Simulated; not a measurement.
A nudged elastic band was laid between two geometries of Cl3HSi + ClH (7 atoms, charge 0, multiplicity 1).

The calculation used RKS PBE-D4/def2-SVP.

```json
{"movable images": "9", "climbing image": "yes", "spring": "5.0 eV/Å²", "optimiser": "quadratic models (default)", "start path": "through a guess of the saddle point", "force threshold": "0.05 eV/Å", "iteration limit": "60", "end points": "relaxed"}
```

Initial state:

```xyz
7
Properties=species:S:1:pos:R:3
Si 0.364 0.000 -0.283
H 0.327 0.000 1.204
Cl 2.334 0.000 -0.899
Cl -0.561 1.684 -1.024
Cl -0.561 -1.684 -1.024
Cl -2.825 0.000 1.573
H -2.335 0.000 2.775
```

Final state:

```xyz
7
Properties=species:S:1:pos:R:3
Si -0.440 0.000 -0.894
H -0.492 0.000 3.007
Cl 1.194 0.000 0.349
Cl -0.401 1.675 -2.076
Cl -0.401 -1.675 -2.076
Cl -2.152 0.000 0.237
H -0.567 0.000 3.773
```

(1) What changes between the two ends?

(2) Give the energies along the band, and the barrier.

(3) What is the geometry of the highest image?

(4) What are the harmonic wavenumbers there?

## Answers

(1) Bonds broken: Si1–H2, Cl6–H7. Bonds formed: Si1–Cl6, H2–H7. Cl3HSi + ClH becomes Cl4Si + H2.

(2) The run converged. The highest image is number 4 of 0 to 10, 1.48 eV above the first end and 2.18 eV above the last; the last end lies 0.70 eV below the first. A vibrational analysis at the climbing image gives one clearly imaginary mode, 780i cm⁻¹: a first-order saddle point. The orbitals stay closed-shell, which can raise the energy where a bond breaks towards radicals; this wasn't checked here.

```
image  path coordinate (Å)  energy (eV)  Si1–H2 (Å)  Cl6–H7 (Å)  Si1–Cl6 (Å)
    0                 0.00         0.00        1.49        1.30         3.69
    1                 0.65         0.02        1.49        1.30         3.69
    2                 1.30         0.08        1.50        1.30         3.49
    3                 1.95         0.56        1.53        1.35         2.91
    4                 2.60         1.48        1.70        1.66         2.42
    5                 3.21         0.82        2.13        2.06         2.17
    6                 3.82         0.13        2.63        2.28         2.09
    7                 4.43        -0.38        3.09        2.46         2.06
    8                 5.04        -0.62        3.58        2.74         2.05
    9                 5.65        -0.68        3.80        3.32         2.05
   10                 6.26        -0.70        3.90        3.88         2.05
```

(3) 
```xyz
7
Properties=species:S:1:pos:R:3
Si -0.315 0.000 -0.039
H 0.100 0.000 1.610
Cl 1.785 0.000 -0.210
Cl -0.785 1.774 -0.970
Cl -0.785 -1.774 -0.970
Cl -2.410 0.000 1.166
H -0.847 0.000 1.733
```

(4) 780i, 55, 105, 176, 214, 252, 265, 381, 465, 580, 632, 954, 1004, 1483, 2188 cm⁻¹.

The run took 2.9 min on 2 threads of Intel(R) Xeon(R) Platinum 8488C (Sapphire Rapids), with other jobs on the host, peak memory 0.22 GiB.
